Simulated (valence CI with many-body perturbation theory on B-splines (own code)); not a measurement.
Results of a calculation; reference values are marked as such.
**Level structure of Bh84+**

Level of theory: relativistic CI+MBPT: five valence electrons over a frozen Dirac-Fock core [Ar], a basis of 7 s, 7 p, 8 d, 6 f, 4 g, 1 h functions for each j, with the one-electron correlation potential Σ1 (screened to all orders), the two-electron term Σ2, the three-electron term Σ3, Breit, model QED; selected single and double excitations, second order for the rest, scaled by the run's own slope (own B-spline code, finite nucleus).

The last digits are not significant, and no measured levels were compared; by estimate large intervals hold to a few tenths of a per cent, small ones and those within an open d or f shell to about a per cent. The list stops below the first excitations out of the core. Only levels of the ground parity were solved; by the run's estimate the other parity begins above the list, which can be wrong where configurations are misplaced.

Levels 1 to 6 of 6, with energies above the lowest level, (3d3/2^4 3d5/2) J=5/2. "Leading %" is the weight of the configuration and term that name the level; weights of strongly mixed levels are sums over their largest components and can fall short, so below about 35 % the name and the second component can differ from the true leading terms, or belong to a minority configuration. In the jj column 3d3/2^4 stands for four electrons in 3d with j = 3/2.

| No. | Configuration | Term | J | E (eV) | Leading % | g | Leading jj | Second component |
| --- | --- | --- | --- | --- | --- | --- | --- | --- |
| 1 | 3d5 | 2D | 5/2 | 0.00 | 29 | 1.193 | 3d3/2^4 3d5/2 (100 %) | 21 % 3d5 2F |
| 2 | 3d5 | 6S | 5/2 | 382.85 | 27 | 1.287 | 3d3/2^3 3d5/2^2 (100 %) | 26 % 3d5 4P |
| 3 | 3d5 | 2H | 11/2 | 396.91 | 48 | 1.068 | 3d3/2^3 3d5/2^2 (100 %) | 26 % 3d5 4G |
| 4 | 3d5 | 4G | 7/2 | 398.30 | 28 | 1.147 | 3d3/2^3 3d5/2^2 (100 %) | 28 % 3d5 2F |
| 5 | 3d5 | 4D | 3/2 | 403.89 | 36 | 1.075 | 3d3/2^3 3d5/2^2 (100 %) | 24 % 3d5 4P |
| 6 | 3d5 | 2G | 9/2 | 408.98 | 39 | 1.107 | 3d3/2^3 3d5/2^2 (100 %) | 22 % 3d5 4F |

The ionisation energy to 3d4 3P_0 of the next ion comes out as 11979 eV (NIST: 11980 ± 200 eV (theoretical)). All 6 levels together are meant to be complete up to 415.49 eV.

The calculation behind this needed 32 s (wall time) on one thread of Arm Neoverse V1. The host was shared with other jobs.
